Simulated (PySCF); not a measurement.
**Static response to an electric field**

(Me2Al-mu-SeH)2, C₄H₁₄Al₂Se₂.
Cartesian coordinates in Å at the PBE0-D3(BJ)/def2-SVP level; atoms count from 1:
```xyz
22
C4H14Al2Se2 angstrom
Al     0.6011    1.1649    1.0065
C      0.4033    1.3237    2.9476
C      1.5609    2.3961   -0.1750
Se    -1.6877    0.8788   -0.0212
Al    -0.5882   -1.1517   -1.0416
C     -1.6657   -2.7318   -0.6240
C      0.0296   -0.5864   -2.8106
Se     1.4610   -1.1411    0.4381
H     -0.1180    2.2596    3.2111
H     -0.1692    0.4928    3.3911
H      1.3881    1.3477    3.4439
H      1.1040    3.3998   -0.1445
H      1.5682    2.0717   -1.2282
H      2.6118    2.5054    0.1420
H     -2.2392    0.1418    1.1273
H     -2.6303   -2.7014   -1.1588
H     -1.1492   -3.6554   -0.9359
H     -1.8880   -2.8258    0.4514
H      0.6406   -1.3752   -3.2814
H      0.6428    0.3296   -2.7838
H     -0.8247   -0.3913   -3.4804
H      0.7845   -1.7965    1.5694
```

Level: B3LYP/def2-SVPD (PySCF), static field, nuclei fixed, core orbitals frozen in the response. The polarisability tensor in these axes (au):

```
x   156.67   4.75   5.40
y     4.75 164.11   9.95
z     5.40   9.95 160.86
```

Q: Diagonalise the tensor; give its mean and Δα, where Δα² is half the sum of the squared differences of the eigenvalues.

A: Principal values 151.93, 154.42 and 175.29 au; mean 160.55 au = 23.79 Å³ = 26.47 × 10⁻⁴⁰ C²·m²/J; Δα = 22.22 au (14 % of the mean).

Q: What is the dipole moment, and where does it point?

A: (-0.44, -0.51, 0.82) D, 1.06 D in size, pointing from the negative to the positive side. Measured along this direction, the outermost atoms are H13 and H20 at the negative end and H18 and H10 at the positive end.

Q: Traceless (Buckingham) quadrupole moment about the centre of nuclear charge: eigenvalues?

A: -1.92, 0.87, 1.05 D·Å. The values depend on the origin, since the dipole doesn't vanish. The electronic extent ⟨r²⟩ about the same centre is 2744 bohr², a root-mean-square distance of 2.41 Å for the 132 electrons.

Q: Directions of the eigenvectors, and the extent of the frame along each?

A: Largest value along (0.36, 0.70, 0.62), where the nuclei span 7.12 Å; middle along (0.84, -0.53, 0.12), 3.77 Å; least along (-0.41, -0.48, 0.78), 5.06 Å. The strongest response lies along the longest span, while the other two are in reverse order.

Q: How large is μ²/3kT at 298 K beside α?

A: In Gaussian units μ²/3kT = 9.11 Å³ against 23.79 Å³, a ratio of 0.38; the Debye molar polarisation (4π/3)N_A(α + μ²/3kT) is 83.0 cm³/mol, leaving out the vibrational part.

Q: Find the Langevin capture rate constant for NH4+ (18.034 u) meeting this molecule (275.906 u), k = 2.342 × 10⁻⁹ cm³/s × √(α in Å³ / reduced mass in u).

A: The reduced mass is 16.93 u, so k = 2.78 × 10⁻⁹ cm³/s. The formula leaves out the permanent dipole, which adds to the capture rate.

Geometry: PBE0-D3(BJ)/def2-SVP, one conformer, isolated molecule. The calculation is non-relativistic, for selenium too.

The TDDFT B3LYP/def2-SVPD run behind this (22 atoms in its input) took 57 s of wall time on 2 threads of AMD EPYC 9R45, with a peak memory of 2.1 GiB. The host was shared with other jobs.
